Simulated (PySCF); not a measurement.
Two-component Hartree-Fock for At⁵⁸⁺ (astatine, charge +58)

Start: [Ar] 3d9; 3d3/2 filled at m_j = -1/2, +1/2, +3/2; 3d5/2 filled at m_j = -5/2, -3/2, -1/2, +1/2, +3/2, +5/2. Calculated with PySCF 2.14 in an even-tempered Gaussian basis (15 s from 18 bohr⁻², ratio 2.8; 13 p from 23 bohr⁻², ratio 2.8; 8 d from 23 bohr⁻², ratio 2.8; 3 f from 82 bohr⁻², ratio 3): generalised Hartree-Fock with the X2C-1e Hamiltonian and a Gaussian nucleus; one run each with spin-orbit coupling (SO) screened by Boettger's factors, then bare. This is a chosen level, not necessarily the ground level.

| spinor shell | electrons | ε, screened SO (eV) | ε, bare SO (eV) | weight of nominal j (bare SO) | rms radius, bare SO (bohr) |
| --- | --- | --- | --- | --- | --- |
| 1s1/2 | 2 | -99856.2 | -99854.0 | 1.000 | 0.0172 |
| 2s1/2 | 2 | -21125.8 | -21125.3 | 1.000 | 0.0693 |
| 2p1/2 | 2 | -20444.1 | -20502.8 | 1.000 | 0.0582 |
| 2p3/2 | 4 | -17828.8 | -17812.8 | 1.000 | 0.0670 |
| 3s1/2 | 2 | -7645.7 | -7645.6 | 1.000 | 0.173 |
| 3p1/2 | 2 | -7344.6 | -7358.5 | 1.000 | 0.165 |
| 3p3/2 | 4 | -6716.9 | -6713.0 | 1.000 | 0.181 |
| 3d3/2 | 3 | -6271.8 | -6283.3 | 1.000 | 0.156 |
| 3d5/2 | 6 | -6138.4 | -6131.6 | 1.000 | 0.160 |

```csv
quantity,screened SO,bare SO
E (hartree),-20007.83337,-20010.10423
M_J,3/2,3/2
⟨J²⟩,3.750,3.750
⟨L²⟩,6.114,6.121
⟨S²⟩,0.864,0.871
```

Each row is a mean over spinors that exchange with the open shell spreads, by up to 30.053 eV (3p1/2).

Breit and QED terms are absent; they matter most for the inner s and p1/2 levels.

Densities and radii are taken from the X2C orbitals without a picture-change correction, which distorts them close to the nucleus.
